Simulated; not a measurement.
Consider the germylene formation by 1,1-elimination: `C=[CH][GeH]([OH])[SH]` → `C=C` + `[OH][Ge][SH]`.

Program: an electronic-structure code. Geometries: PBE0-D4/def2-TZVP. ΔE: electronic, gas phase. CCSD(T)/CBS adds triple-zeta CCSD(T) − MP2 to the extrapolated MP2 energy (def2 sets, frozen cores). This one scheme is used for every species. Functionals use def2-TZVPP. For Ge outer-core shells are correlated without core-valence functions, which leaves a few kJ/mol of doubt a bond. Scalar relativity is left out up to krypton. One conformer a species, not always the lowest.

`C=[CH][GeH]([OH])[SH]`:

Z-matrix (Å, degrees):
```
Ge
C 1 1.925
S 1 2.225 2 112.4
O 1 1.780 2 104.0 3 119.1
H 1 1.539 2 115.4 3 -119.3
C 2 1.327 1 121.4 3 -115.0
H 2 1.087 1 118.3 3 64.2
H 3 1.344 1 93.6 2 46.0
H 4 0.960 1 111.9 2 -160.2
H 6 1.086 2 121.6 1 179.4
H 6 1.085 2 121.5 1 -0.8
```

`C=C`:

Z-matrix (Å, degrees):
```
C
C 1 1.323
H 1 1.085 2 121.7
H 1 1.085 2 121.7 3 -180.0
H 2 1.085 1 121.7 3 -0.0
H 2 1.085 1 121.7 3 -180.0
```

`[OH][Ge][SH]`:

Cartesian coordinates in Å:
```
O -0.685 1.403 -0.736
Ge -0.653 -0.377 -0.833
S 0.766 -0.755 0.885
H -0.154 1.818 -0.050
H 0.727 -2.089 0.734
```

Question: Is it downhill or uphill in electronic energy at CCSD(T)/CBS, and by how much? (Best estimate.)

Answer: The calculation gave: Uphill: ΔE = +39.9 kJ/mol.

Question: What do these levels give: LDA (SPW92), BLYP-D4, r2SCAN-D4, PBE0-D4, LC-ωPBE, MP2/def2-SVP? (Best estimate.)

Answer: Computed: LDA (SPW92) 54.0, BLYP-D4 -2.2, r2SCAN-D4 41.2, PBE0-D4 43.0, LC-ωPBE 55.0, MP2/def2-SVP 61.2 kJ/mol.

Largest T1 diagnostic among the species: 0.015.

From BLYP to BHLYP (50 % exact exchange), in def2-TZVPP and without D4, ΔE moves by +46.7 kJ/mol. The D4 term adds +16.0 kJ/mol with B3LYP and +9.1 kJ/mol with PBE0; it sums over pairs of atoms, weighted by their polarisabilities, and B3LYP, whose exchange is more repulsive, gets the larger term. In def2-TZVPP, CCSD(T) changes the Hartree–Fock value by +22.5 kJ/mol (the triples alone add +1.5 kJ/mol) and MP2 changes it by +33.4 kJ/mol.

B3LYP here is the variant with VWN-RPA as its local correlation; programs differ in this.

Wall-clock times of runs on species here (5 to 11 atoms): BLYP-D4/def2-TZVPP single point (3 runs), 0.5 to 1.6 s each; LC-wPBE/def2-TZVPP single point (2 runs), 0.65 to 1.4 s each; CCSD(T)/def2-SVP single point (3 runs), 0.35 to 3.7 s each; r2SCAN-D4/def2-TZVPP single point (3 runs), 1.1 to 3.8 s each; CCSD(T)/def2-TZVPP single point (3 runs), 2.7 to 92 s each; PBE0-D4/def2-TZVP vibrational analysis (3 runs), 12 to 85 s each. They ran on 2 to 4 threads of AMD EPYC 7R13 or AMD EPYC 9R45 (where recorded). Some hosts were shared, and the program was a development build.
